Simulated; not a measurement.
Consider the ligand exchange at the Sn–O bond: `C[O][Sn]([O]C)([O]C)[O]C` + `CC(C)N` → `C[O][Sn]([NH]C(C)C)([O]C)[O]C` + CH₃OH.

Program: an electronic-structure code. Geometries: PBE0-D4/def2-TZVP. ΔE: electronic, gas phase. CCSD(T)/CBS is the MP2 limit (def2-TZVPP, def2-QZVPP) plus CCSD(T) − MP2 in def2-TZVPP, frozen cores. This one scheme is used for every species. Functionals use def2-TZVPP. B3LYP here is the variant with VWN-RPA as its local correlation; programs differ in this. def2 core potentials past Kr. For Sn outer-core shells are correlated without core-valence functions, which leaves a few kJ/mol of doubt a bond. One conformer a species, not always the lowest.

```tsv
level	ΔE (kJ/mol)	difference from CCSD(T)/CBS
LDA (SPW92)	7.5	-2.9
PBE-D4	12.0	1.6
r2SCAN-D4	15.6	5.2
B97M-V	18.5	8.1
PBE0-D4	9.8	-0.6
r2SCAN0-D4	12.4	2.0
B2PLYP	18.4	8.0
PBE-QIDH	11.8	1.4
BLYP	26.9	16.5
PBE0	16.4	6.0
B3LYP	23.2	12.8
BHLYP	21.4	11.0
LC-ωPBE	17.1	6.7
CCSD/def2-SVP	11.0	0.6
MP2/def2-TZVPP	7.0	-3.4
CCSD/def2-TZVPP	11.1	0.7
CCSD(T)/CBS	10.4	0
```

Largest T1 diagnostic among the species: 0.014.

In def2-TZVPP, CCSD(T) changes the Hartree–Fock value by −17.3 kJ/mol (the triples alone add −2.0 kJ/mol) and MP2 changes it by −19.3 kJ/mol. From BLYP to BHLYP (50 % exact exchange), in def2-TZVPP and without D4, ΔE moves by −5.5 kJ/mol.

CCSD(T)/CBS has its own doubt, a few kJ/mol and more with outer-core shells, so smaller differences from it don't rank the levels.

Wall-clock times of runs on species here (6 to 28 atoms): PBE0-D4/def2-TZVPP single point (4 runs), 1.2 to 2.4 s each on 2 to 11 threads, plus one NVIDIA H100 GPU for 2 of the runs; CCSD(T)/def2-QZVPP single point, 87 s on 2 threads. They ran on AMD EPYC 7R13 or Arm Neoverse V2 (where recorded). Some hosts and some GPUs were shared, and the program was a development build.
